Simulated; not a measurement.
Reaction (substitution at a C–F bond): `FC1N[SiH2]1` + H₂S → `SC1N[SiH2]1` + H–F

Calculated with an electronic-structure code (gas phase, PBE0-D4/def2-TZVP geometries, no zero-point term in ΔE). CCSD(T)/CBS is the MP2 limit (def2-TZVPP, def2-QZVPP) plus CCSD(T) − MP2 in def2-TZVPP, frozen cores. This one scheme is used for every species. DFT in def2-TZVPP. One conformer a species, not always the lowest.

CCSD(T)/CBS gives -9.3 kcal/mol.

Task: Another level gave -5.0 kcal/mol. Which?
A. PBE-QIDH/def2-TZVPP
B. PBE0-D4/def2-TZVPP
C. PBE/def2-TZVPP
D. BHLYP/def2-TZVPP

Result: C. PBE -5.0, PBE0-D4 -7.0, PBE-QIDH -8.3, BHLYP -3.2 kcal/mol.

Largest T1 diagnostic among the species: 0.013.

From PBE to PBE0 (25 % exact exchange), in def2-TZVPP and without D4, ΔE moves by −0.8 kcal/mol. In def2-TZVPP, CCSD(T) changes the Hartree–Fock value by −6.0 kcal/mol (the triples alone add −1.0 kcal/mol) and MP2 changes it by −9.3 kcal/mol.

CCSD(T)/CBS has its own doubt, a few kJ/mol and more with outer-core shells, so smaller differences from it don't rank the levels.

Wall times of runs on species here (2 to 9 atoms): PBE0-D4/def2-TZVPP single point (4 runs), 0.15 to 4 s each; PBE0-D4/def2-TZVP vibrational analysis (4 runs), 1.2 s to 2.7 min each. They ran on 2 threads of Arm Neoverse V1 (where recorded). Some hosts were shared with other jobs. The program was a development build.
